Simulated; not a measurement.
Values are calculated unless marked as measured or tabulated.
Polarisability of the radon ion Rn6+, [Hg], at imaginary frequency. Code: a radial shooting solver on a logarithmic mesh with Libxc functionals. Model: scalar-relativistic Kohn-Sham, LDA (Slater exchange, VWN5 correlation), spin-polarised, spherical densities, finite nucleus; Fermi nuclear charge, rms radius 5.6915 fm. Response by self-consistent Sternheimer equations with the Hartree and adiabatic LDA kernel, the relativistic mass of each level held fixed and spin-orbit coupling left out.

w (hartree),alpha1(iw) (bohr^3),alpha2(iw) (bohr^5)
0.00266,4.545,7.597
0.0143,4.544,7.597
0.0360,4.539,7.594
0.0697,4.523,7.584
0.118,4.481,7.559
0.186,4.391,7.504
0.280,4.215,7.389
0.413,3.907,7.160
0.605,3.433,6.729
0.892,2.818,5.968
1.35,2.144,4.789
2.12,1.482,3.305
3.59,0.8578,1.862
6.94,0.3577,0.7594
17.5,0.09076,0.1609

Static values: alpha1 = 4.545 bohr^3 (0.6736 angstrom^3; uncoupled 8.223), alpha2 = 7.597 bohr^5, alpha3 = 31.59 bohr^7. C6 = 20.78, C8 = 204.7, triple-dipole C9 = 63.00 atomic units. One-pole (London) frequency 4 C6 / (3 alpha1^2) = 1.341 hartree, against 3.151 for minus the highest occupied eigenvalue.

The run behind this took 1.3 s on one thread (processor not recorded).
